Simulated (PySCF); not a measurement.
Computed spectra and the visible range. Vertical TDDFT excitations of isolated species (PySCF; the level stands beside each; core orbitals frozen in the response), one conformer each, no solvent.

1. `C=C(F)/C=C/C=C\F`
2. `N#Cc1nnncc1C=O`
3. `CC#CP(C)C(F)(F)F`
4. `O=C1CCCCN1`
5. `[C@H]1(C)CN1C(=O)C`
6. `CC1=CC(F)=C(Cl)N=N1`
7. `CCCCPC`
8. `C=C/C=C/C=C(F)F`
9. `FP(F)P[SiH3]`

Task: For which of them does the calculation put a singlet between 380 and 750 nm?

Result: 2.

1. (CAM-B3LYP/def2-SVPD on a GFN2-xTB geometry) 253 nm (f 1.079); 201 nm (f 0.005); 194 nm (f 0.000); 185 nm (f 0.000); 178 nm (f 0.000).
2. (CAM-B3LYP/def2-SVPD on a GFN2-xTB geometry) 432 nm (f 0.001); 362 nm (f 0.000); 342 nm (f 0.001); 328 nm (f 0.000); 293 nm (f 0.004). S1 lies in the visible range (380 to 750 nm), at 432 nm, f = 0.0014; light of that wavelength is violet to blue, and its complementary colour is yellow-green to yellow; a Tamm–Dancoff triplet lies at 575 nm, without intensity as long as spin–orbit coupling is left out.
3. (CAM-B3LYP/def2-SVPD on a GFN2-xTB geometry) 228 nm (f 0.014); 204 nm (f 0.016); 191 nm (f 0.011); 180 nm (f 0.023); 177 nm (f 0.180).
4. (CAM-B3LYP/def2-SVPD on a GFN2-xTB geometry) 221 nm (f 0.001); 186 nm (f 0.028); 177 nm (f 0.069); 172 nm (f 0.091); 158 nm (f 0.004).
5. (PBE0/def2-SVPD on a GFN2-xTB geometry) 230 nm (f 0.004); 186 nm (f 0.121); 178 nm (f 0.063); 168 nm (f 0.114); 166 nm (f 0.005).
6. (PBE0/def2-SVPD on a GFN2-xTB geometry) 342 nm (f 0.003); 292 nm (f 0.000); 238 nm (f 0.047); 205 nm (f 0.000); 205 nm (f 0.144). No computed singlet lies in the visible range (380 to 750 nm); the lowest, at 342 nm, stands 0.37 eV above its violet end (3.26 eV); a Tamm–Dancoff triplet lies at 430 nm, without intensity as long as spin–orbit coupling is left out.
7. (wB97X-D/def2-SVPD on a GFN2-xTB geometry) 192 nm (f 0.050); 186 nm (f 0.112); 164 nm (f 0.166); 157 nm (f 0.009); 151 nm (f 0.007).
8. (CAM-B3LYP/def2-SVPD on a PBE0-D3(BJ)/def2-SVP geometry) 251 nm (f 1.124); 204 nm (f 0.002); 197 nm (f 0.000); 188 nm (f 0.004); 187 nm (f 0.003).
9. (CAM-B3LYP/def2-SVPD on a PBE0-D3(BJ)/def2-SVP geometry) 249 nm (f 0.010); 218 nm (f 0.174); 195 nm (f 0.024); 192 nm (f 0.116); 191 nm (f 0.004).

Wall-clock times: TDDFT wB97X-D/def2-SVPD (19 atoms), 21 s; TDDFT CAM-B3LYP/def2-SVPD (6 runs, 9 to 16 atoms), 40 s to 2.4 min each; TDDFT PBE0/def2-SVPD (2 runs, 13 to 16 atoms), 55 to 99 s each. They ran on one thread of various AMD EPYC and Arm Neoverse processors (where recorded). Each time covers all that its run computed. Some hosts were shared with other jobs, which can slow a run.
